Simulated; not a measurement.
Pu3+, configuration [Hg] 5f5 6p4 7p2 (not the ground configuration). All-electron calculation, Dirac Kohn-Sham, XLYP, spin-unpolarised, spherical densities, point nucleus; open shells fill j = l - 1/2 first. Program: a radial shooting solver on a logarithmic mesh with Libxc functionals. Some entries of the table are withheld. Estimate them.

orbital,occ.,eigenvalue (eV),<r> (bohr),r(max) (bohr)
1s1/2,2,-122157.0,0.01320,0.007793
2s1/2,2,-23028.86,0.05462,0.04692
2p1/2,2,-22215.25,0.04411,0.03330
2p3/2,4,-17948.72,0.05463,0.04250
3s1/2,2,-5879.160,0.1424,0.1326
3p1/2,2,-5510.789,0.1336,0.1226
3p3/2,4,-4522.052,0.1525,0.1409
3d3/2,4,-3946.577,0.1313,(1)
3d5/2,6,-3748.580,0.1369,(2)
4s1/2,2,-1542.747,0.3089,0.2948
4p1/2,2,-1376.013,0.3069,0.2907
4p3/2,4,-1115.409,0.3440,0.3258
4d3/2,4,-852.3041,0.3398,0.3132
4d5/2,6,-804.7546,0.3508,0.3232
4f5/2,6,-458.5833,0.3379,0.2735
4f7/2,8,-445.9608,0.3433,0.2778
5s1/2,2,-372.8027,0.6395,0.6091
5p1/2,2,-307.0883,0.6637,0.6256
5p3/2,4,-243.7081,0.7431,0.6978
5d3/2,4,-147.9008,0.8263,0.7500
5d5/2,6,-138.4598,0.8539,0.7734
6s1/2,2,-83.7447,1.384,1.283
6p1/2,2,-63.9208,1.524,1.389
6p3/2,2,-52.5408,1.726,1.568
5f5/2,5,-37.5370,1.233,0.9685
5f7/2,0,-36.3366,1.260,0.9866
6d3/2,0,-29.0209,2.261,(3)
6d5/2,0,-27.8957,2.337,(4)
7s1/2,0,-26.6586,3.012,2.824
7p1/2,2,-21.3128,3.415,3.197
7p3/2,0,-18.9675,3.770,3.557
6f5/2,0,-11.6250,4.297,(5)
6f7/2,0,-11.5304,4.339,(6)

Answer. 
(1) 3d3/2 r(max) (bohr): 0.1081
(2) 3d5/2 r(max) (bohr): 0.1129
(3) 6d3/2 r(max) (bohr): 1.978
(4) 6d5/2 r(max) (bohr): 2.049
(5) 6f5/2 r(max) (bohr): 3.827
(6) 6f7/2 r(max) (bohr): 3.875

Time and hardware: the calculation behind this took 0.33 s (wall time) on one thread (processor not recorded).
